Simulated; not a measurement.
The numbers below are computed, except where a source is named.
Coulomb parameter of the 5f shell of neutral berkelium in the model configuration [Rn] 5f7 7s2 7p2, as a second difference U = [E(n + 0.25) + E(n - 0.25) - 2 E(n)] / (0.25)^2 with all orbitals relaxed. "Bare": the charge of the atom changes with n. "Screened": the 7p shell takes up the change at fixed total charge, which measures U(5f,5f) + U(7p,7p) - 2 U(5f,7p). Code: a radial shooting solver on a logarithmic mesh with Libxc functionals. Model: Dirac Kohn-Sham, PBEsol, spin-unpolarised, spherical densities, finite nucleus; open shells are shared between the two j in proportion to 2j + 1; Fermi nuclear charge, rms radius 5.82 fm (estimated from 0.836 A^(1/3) + 0.57 fm). Estimate both.

Answer. U(bare) = 12.143 eV, U(screened by 7p) = 6.257 eV, against the Slater integral F0(5f,5f) = 21.636 eV with frozen orbitals. The step up makes a negative ion, whose loosely bound charge lowers the bare value.

Run times: 5 timed runs behind this took 0.19 s of wall time each, on one thread of Arm Neoverse V2. The hosts were shared, so the times are rough.
